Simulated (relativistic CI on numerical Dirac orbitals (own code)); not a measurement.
# Energy levels of Pa³⁺

Computed by Dirac-Coulomb-Breit CI, orbitals from a KLI potential per configuration, a model potential for QED, valence Slater integrals scaled by 0.85, P86 correlation estimate, and configurations built on the next ion tied to the tabulated ionisation energy (semi-empirical) (own radial code, finite nucleus).

Configuration list (outside the closed core [Xe] 4f14 5d10 6s2): 5f²6p⁶, 5f6p⁶6d, 5f6p⁶7s, 5f6p⁶7p, 5f6p⁶7d, 5f6p⁶8s, 5f6p⁶6f, 5f6p⁶7f, 6p⁶6d², 6p⁶6d7s, 6p⁶7s², 5f6p⁶5g, 6p⁶6d7p, 5f²6p⁵6d, 6p⁶6d6f, 6p⁶7s7p, 5f6p⁶8p, 6p⁶6f², 6p⁶5g6d, 5f6p⁵6d², 5f6p⁶8d, 5f⁴6p⁴, 6p⁶5g², 5f³6p⁵. Levels of other configurations are missing.

```
No.  Configuration  Term  J  E (cm⁻¹)    %  Next component (%)  Landé g        jj configuration (%)
 41        6p⁶6d²‡    ³P  0   61825.2   90       3 5f6p⁵6d² ³P                         6d3/2^2 (72)
 42        6p⁶6d²‡    ¹D  2   62016.0   52               30 ³P    1.131            6d3/2 6d5/2 (80)
 43        6p⁶6d²‡    ³P  1   63953.5   94       3 5f6p⁵6d² ³P    1.501            6d3/2 6d5/2 (94)
 44        6p⁶6d²‡    ¹G  4   67624.4   82               12 ³F    1.032                6d5/2^2 (51)
 45        6p⁶6d²‡    ³P  2   68219.5   63               26 ¹D    1.330                6d5/2^2 (83)
 46       6p⁶6d7s‡    ³D  2   74417.7   33       19 5f6p⁶7p ³F    1.021            5f5/2 7p1/2 (54)
 47       6p⁶6d7s‡    ³D  1   76579.4   88       12 5f6p⁶7p ³D    0.499               6d3/2 7s (88)
 48        5f6p⁶7p    ³G  3   77777.7   49               28 ¹F    0.944            5f5/2 7p1/2 (81)
 49       6p⁶6d7s‡    ³D  3   79102.6   41       23 5f6p⁶7p ³D    1.185            5f7/2 7p1/2 (41)
 50       6p⁶6d7s‡    ³D  2   81466.9   51       36 5f6p⁶7p ³F    0.965            5f5/2 7p1/2 (32)
 51        5f6p⁶7p    ³G  4   84457.0   43               34 ³F    1.107            5f7/2 7p1/2 (95)
 52        6p⁶6d²‡    ¹S  0   86267.1   72        13 6p⁶7s² ¹S                         6d5/2^2 (61)
 53        5f6p⁶7p    ³F  3   87252.7   50       33 6p⁶6d7s ³D    1.166            5f7/2 7p1/2 (42)
 54       6p⁶6d7s‡    ¹D  2   88300.8   43       32 5f6p⁶7p ³F    0.902               6d5/2 7s (40)
 55        5f6p⁶7p    ¹F  3   90028.5   41               31 ³G    0.960            5f5/2 7p3/2 (88)
 56        5f6p⁶7p    ³G  4   91785.9   55               28 ¹G    1.068            5f5/2 7p3/2 (93)
 57        5f6p⁶7p    ³D  2   94084.7   62       13 6p⁶6d7s ¹D    1.082            5f5/2 7p3/2 (62)
 58        5f6p⁶7p    ³D  1   94667.3   88       12 6p⁶6d7s ³D    0.498            5f5/2 7p3/2 (88)
 59        5f6p⁶7p    ³F  4   96103.0   49               49 ¹G    1.123            5f7/2 7p3/2 (92)
 60        5f6p⁶7p    ³G  5   96758.8  100                        1.200           5f7/2 7p3/2 (100)
 61        5f6p⁶7p    ³D  3   97843.2   60               19 ¹F    1.244            5f7/2 7p3/2 (81)
 62        5f6p⁶7p    ¹D  2  102809.2   51       24 6p⁶6d7s ¹D    1.029            5f7/2 7p3/2 (69)
 63        6p⁶7s²‡    ¹S  0  111916.0   87        11 6p⁶6d² ¹S                          closed (87)
 64       6p⁶6d7p‡   ³F°  2  117806.1   67              26 ¹D°    0.785            6d3/2 7p1/2 (98)
 65       6p⁶6d7p‡   ³D°  1  120882.2   61              21 ¹P°    0.759            6d3/2 7p1/2 (91)
 66       6p⁶6d7p‡   ³D°  2  125578.3   42              30 ³P°    1.213            6d5/2 7p1/2 (94)
 67       6p⁶6d7p‡   ³F°  3  126411.2   67              23 ³D°    1.133            6d5/2 7p1/2 (86)
 68       6p⁶6d7p‡   ³D°  2  130518.1   41              24 ¹D°    1.012            6d3/2 7p3/2 (88)
 69       6p⁶6d7p‡   ³P°  1  131659.7   36              29 ³D°    1.093            6d3/2 7p3/2 (75)
 70       6p⁶6d7p‡   ³P°  0  132237.3   64      21 6p⁶7s7p ³P°                     6d3/2 7p3/2 (64)
 71       6p⁶6d7p‡   ³D°  3  133141.6   41              25 ³F°    1.179            6d3/2 7p3/2 (61)
 72        5f6p⁶7d   ³G°  3  136560.2   74              14 ¹F°    0.833            5f5/2 7d3/2 (82)
 73        5f6p⁶7d   ³F°  2  136687.7   47      39 5f6p⁶8s ³F°    0.714            5f5/2 7d3/2 (55)
 74        5f6p⁶7d   ³H°  4  136731.0   29      28 6p⁶6d7p ³F°    1.046            5f5/2 7d3/2 (54)
 75        5f6p⁶8s   ³F°  3  137205.8   53              34 ¹F°    1.035               5f5/2 8s (87)
 76       6p⁶6d7p‡   ³P°  2  137282.6   46              25 ¹D°    1.319            6d5/2 7p3/2 (75)
 77        5f6p⁶7d   ³H°  4  137407.3   48      44 6p⁶6d7p ³F°    1.027            6d5/2 7p3/2 (44)
 78        5f6p⁶8s   ³F°  2  137453.7   59      26 5f6p⁶7d ³F°    0.723               5f5/2 8s (59)
 79        5f6p⁶7d   ³G°  4  138393.7   49              18 ¹G°    1.038            5f5/2 7d5/2 (77)
 80        5f6p⁶7d   ³D°  1  138466.8   51              23 ¹P°    0.770            5f5/2 7d3/2 (51)
 81       6p⁶7s7p‡   ³P°  0  138620.0   68      26 5f6p⁶7d ³P°                        7s 7p1/2 (68)
 82        5f6p⁶7d   ³P°  1  138934.4   28      22 6p⁶6d7p ¹P°    1.140            6d5/2 7p3/2 (36)
 83        5f6p⁶7d   ³F°  3  139087.3   38              21 ¹F°    1.066            5f5/2 7d5/2 (62)
 84        5f6p⁶7d   ³H°  5  139425.2   64              26 ¹H°    1.039            5f5/2 7d5/2 (96)
 85        5f6p⁶7d   ³D°  2  139981.2   46              23 ¹D°    1.069            5f5/2 7d5/2 (78)
 86       6p⁶6d7p‡   ¹F°  3  140392.4   49      22 5f6p⁶7d ³F°    1.082            6d5/2 7p3/2 (31)
 87        5f6p⁶7d   ³P°  1  141283.4   25              20 ¹P°    1.183            5f5/2 7d5/2 (52)
 88        5f6p⁶7d   ³G°  4  141965.7   41              32 ¹G°    1.057            5f7/2 7d3/2 (87)
 89        5f6p⁶8s   ³F°  4  142522.9   85       8 5f6p⁶7d ¹G°    1.220               5f7/2 8s (85)
 90        5f6p⁶7d   ³D°  3  142588.7   27              19 ³F°    1.105            5f7/2 7d3/2 (66)
 91        5f6p⁶7d   ³G°  5  142812.7   62              26 ³H°    1.134            5f7/2 7d3/2 (70)
 92        5f6p⁶7d   ³P°  0  143080.3   59      30 6p⁶6d7p ³P°                     5f5/2 7d5/2 (59)
 93        5f6p⁶8s   ¹F°  3  143262.2   43              27 ³F°    1.061               5f7/2 8s (70)
 94        5f6p⁶6f    ³G  3  143373.7   70               24 ¹F    0.819            5f5/2 6f5/2 (95)
 95        5f6p⁶7d   ³D°  2  143624.4   41              30 ¹D°    1.132            5f7/2 7d3/2 (78)
 96       6p⁶7s7p‡   ³P°  1  143842.1   60      18 5f6p⁶7d ³P°    1.431               7s 7p1/2 (46)
 97        5f³6p⁵‡    ⁵H  3  144016.3   85                8 ³G    0.537        5f5/2^3 6p3/2^3 (62)
 98        5f6p⁶6f    ³I  5  144060.4   60               32 ¹H    0.909            5f5/2 6f5/2 (89)
 99        5f6p⁶7d   ³F°  4  144292.1   69              14 ¹G°    1.212            5f7/2 7d5/2 (79)
100        5f6p⁶7d   ³H°  6  144450.0   99                        1.167            5f7/2 7d5/2 (99)
101        5f6p⁶7d   ¹H°  5  144513.5   61              28 ³G°    1.060            5f7/2 7d5/2 (68)
102        5f6p⁶6f    ³D  1  144616.7   62               33 ¹P    0.723            5f5/2 6f5/2 (96)
103        5f6p⁶6f    ³G  4  144998.5   78                7 ¹G    1.042            5f5/2 6f7/2 (87)
104        5f6p⁶6f    ³I  5  145092.5   33               28 ¹H    0.983            5f5/2 6f7/2 (82)
105        5f6p⁶6f    ³D  3  145498.2   33               29 ¹F    1.086            5f5/2 6f7/2 (88)
106        5f³6p⁵‡    ⁵H  4  145813.1   72               14 ⁵I    0.870        5f5/2^3 6p3/2^3 (44)
107        5f6p⁶7d   ³D°  3  145838.1   43              32 ¹F°    1.169            5f7/2 7d5/2 (77)
108        5f6p⁶6f    ³D  2  146026.6   78               14 ³F    1.115            5f5/2 6f7/2 (85)
109      5f²6p⁵6d‡   ⁵I°  4  146098.3   89               9 ³H°    0.624  5f5/2^2 6p3/2^3 6d3/2 (80)
110        5f6p⁶6f    ³I  6  146102.0   80               14 ¹I    1.026            5f5/2 6f7/2 (88)
```

Energies count from the lowest computed level; ° marks odd parity. Filled j subshells are mostly left out of the jj labels. ‡ marks configurations that were not tied to measured data.

The mean weight of the leading LS term, summed over parents, in these 70 levels is 58 %, and that of the leading jj configuration (from the same eigenvectors) 73 %, so jj coupling describes them better and the LS labels are nominal.

Configurations that consist of the next ion and one excited electron were tied to the tabulated ionisation energy; Rydberg ones are usually within 1,000 to 3,000 cm⁻¹ and the lowest ones within about 6,000 (9,000 in d shells), while levels on excited terms of the next ion carry the error of that term, and the other configurations can be misplaced by 10,000 cm⁻¹ or more. Rates follow the energies as ν³ (E1, M1) or ν⁵ (E2), so rates, branching and lifetimes can be off by large factors. The fine structure of a lone outer electron comes out too small, for d and f at times inverted, and misplaced configurations move strength between like terms.

LS names give the leading component of a level, which can be under half, so a name can repeat, a term be missing and a line seem to break the LS rules.

The run behind this took 9.5 s on one thread (processor not recorded).
